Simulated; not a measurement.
trans-MoCpMe(CO)2(P(NMe2)3) (C₁₄H₂₆MoN₃O₂P), relaxed as a singlet with RKS r2SCAN-D4/def2-SVP, starting from the GFN2-xTB geometry. Force threshold 0.03 eV/Å.

In the def2 sets Mo takes a core potential; there is no spin–orbit coupling. Single mean-field runs in def2-SVP are fitted with def2-universal-jkfit.

Start:

```xyz
47

C    -0.635    2.773   -0.736
C    -0.651    1.925   -1.879
C     0.548    2.119   -2.587
C     1.323    3.055   -1.878
C     0.589    3.467   -0.734
C     3.264    1.719   -0.150
C     2.153   -0.246   -0.976
C    -0.237   -1.642   -2.304
C    -1.626   -2.787   -0.711
C     1.646   -1.883    1.706
C    -0.592   -2.382    2.372
C    -2.939    0.147    0.108
C    -1.742    0.584    2.141
C     1.365    1.165    1.432
Mo    1.048    1.237   -0.458
N    -0.881   -1.580   -1.013
N     0.246   -1.598    1.483
N    -1.819   -0.229    0.944
O     2.865   -1.054   -1.386
O     1.563    1.214    2.565
P    -0.317   -0.599    0.248
H    -1.488    3.010   -0.113
H    -1.511    1.375   -2.241
H     0.786    1.710   -3.560
H     2.236    3.513   -2.237
H     0.849    4.294   -0.086
H     3.806    1.697   -1.095
H     3.802    1.072    0.540
H     3.331    2.730    0.250
H     0.342   -0.734   -2.463
H     0.433   -2.504   -2.390
H    -0.997   -1.720   -3.089
H    -2.332   -2.991   -1.522
H    -0.969   -3.658   -0.608
H    -2.186   -2.653    0.210
H     1.905   -1.687    2.752
H     2.268   -1.251    1.075
H     1.871   -2.933    1.487
H    -1.638   -2.120    2.242
H    -0.312   -2.187    3.412
H    -0.465   -3.453    2.184
H    -3.866   -0.182    0.587
H    -3.006    1.230   -0.043
H    -2.854   -0.342   -0.860
H    -1.646    1.653    1.914
H    -2.649    0.441    2.734
H    -0.881    0.285    2.735
```

(1) Estimate the energy that the relaxation releases and the steps that it takes.

(2) Does the start keep its bonding?

(3) Predict the relaxed structure.

Results:

(1) 41.1 kJ/mol, in 9 steps; 33 s on 4 threads of AMD EPYC 7R13 on a shared host and a share (37 GiB) of an NVIDIA H100 80GB HBM3. No frequencies were taken in this run, so the end may be a saddle point.

(2) By distances, no bond broke or formed. The bond that changes most is C4–Mo15, from 2.32 to 2.37 Å (atoms count from 1).

(3) 
```xyz
47

C    -0.633    2.748   -0.743
C    -0.621    1.896   -1.895
C     0.582    2.140   -2.619
C     1.328    3.111   -1.902
C     0.585    3.492   -0.741
C     3.351    1.797   -0.198
C     2.226   -0.274   -1.039
C    -0.266   -1.685   -2.325
C    -1.700   -2.773   -0.709
C     1.667   -1.841    1.739
C    -0.593   -2.427    2.323
C    -2.988    0.164    0.115
C    -1.806    0.577    2.184
C     1.408    1.299    1.458
Mo    1.130    1.237   -0.463
N    -0.903   -1.600   -1.026
N     0.259   -1.560    1.529
N    -1.842   -0.166    0.937
O     2.907   -1.132   -1.439
O     1.583    1.409    2.607
P    -0.317   -0.592    0.238
H    -1.441    2.842   -0.018
H    -1.416    1.212   -2.195
H     0.884    1.662   -3.552
H     2.306    3.499   -2.186
H     0.884    4.238   -0.004
H     3.874    1.759   -1.165
H     3.897    1.159    0.511
H     3.372    2.829    0.184
H     0.262   -0.750   -2.554
H     0.466   -2.514   -2.391
H    -1.034   -1.848   -3.103
H    -2.401   -2.982   -1.537
H    -1.078   -3.678   -0.559
H    -2.296   -2.605    0.197
H     1.899   -1.787    2.818
H     2.295   -1.103    1.225
H     1.945   -2.852    1.378
H    -1.648   -2.149    2.207
H    -0.327   -2.327    3.393
H    -0.473   -3.495    2.050
H    -3.917   -0.145    0.629
H    -3.074    1.252   -0.086
H    -2.934   -0.362   -0.847
H    -1.753    1.674    2.024
H    -2.718    0.364    2.770
H    -0.932    0.286    2.781
```
Bond lengths: 8 × C–Mo 1.94 to 2.40 Å; 6 × C–N 1.45 Å; 5 × C–C 1.42 to 1.43 Å; 3 × N–P 1.71 to 1.73 Å; 2 × C–O 1.17 Å; 1 × Mo–P 2.44 Å; 26 × C–H 1.09 to 1.11 Å.
